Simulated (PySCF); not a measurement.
**²⁹Si chemical shifts**

[PySCF: shieldings: GIAO PBE0/pcSseg-1; GFN2-xTB structure; non-relativistic Hamiltonian; one conformer; no solvent; equivalent nuclei averaged]

Shieldings were converted by a linear fit to measured shifts: ²⁹Si (scatter 8.9 ppm rms, 25.8 ppm with the 6 outliers that the fit left out vs TMS, solution or neat liquid). A few per cent of atoms miss by over 2 rms, more outside the fitted compound classes.

(1) Give the ²⁹Si shifts of `ClC1=C[Si@@H](C2CC2)C=C[SiH2]1`, `NC[Si@H]1CC[SiH2]O1`, `CO[SiH2]C[SiH2]CCl`, `F[SiH2]S[Si@H](F)C(F)F`.

(2) Order these by ²⁹Si shift, lowest first.
A. CO[Si@@H](OC=O)SC
B. [SiH3]C(=C=S)c1ccncc1
C. C[SiH2]OC(C)(C)C

Answers

(1) 
```csv
compound,environment,δ (ppm)
[Cl:1][C:2]1=[CH:3][Si@@H:4]([CH:5]2[CH2:6][CH2:7]2)[CH:8]=[CH:9][SiH2:10]1,"Si4: silicon bonded to 3 C, H, in a 6-membered ring",-30.5
[Cl:1][C:2]1=[CH:3][Si@@H:4]([CH:5]2[CH2:6][CH2:7]2)[CH:8]=[CH:9][SiH2:10]1,"Si10: silicon bonded to 2 C, 2 H, in a 6-membered ring",-62.4
[NH2:1][CH2:2][Si@H:3]1[CH2:4][CH2:5][SiH2:6][O:7]1,"Si3: silicon bonded to 2 C, O, H, in a 5-membered ring",2.0
[NH2:1][CH2:2][Si@H:3]1[CH2:4][CH2:5][SiH2:6][O:7]1,"Si6: silicon bonded to C, O, 2 H, in a 5-membered ring",-10.0
[CH3:1][O:2][SiH2:3][CH2:4][SiH2:5][CH2:6][Cl:7],"Si3: silicon bonded to C, O, 2 H",-20.6
[CH3:1][O:2][SiH2:3][CH2:4][SiH2:5][CH2:6][Cl:7],"Si5: silicon bonded to 2 C, 2 H",-39.9
[F:1][SiH2:2][S:3][Si@H:4]([F:5])[CH:6]([F:7])[F:8],"Si4: silicon bonded to C, F, S, H",2.4
[F:1][SiH2:2][S:3][Si@H:4]([F:5])[CH:6]([F:7])[F:8],"Si2: silicon bonded to F, S, 2 H",1.2
```

(2) B (-53.6 ppm, silicon bonded to C, 3 H), C (-35.9 ppm, silicon bonded to C, O, 2 H), A (-24.2 ppm, silicon bonded to 2 O, S, H).

Cost: 7 timed runs behind this (PBE0/pcSseg-1 NMR shielding; inputs of 12 to 21 atoms) took 24 s to 2 min of wall time each (median 56 s), on one thread of various AMD EPYC, Arm Neoverse and Intel Xeon processors (where recorded). Some hosts were shared with other jobs, which can slow a run.
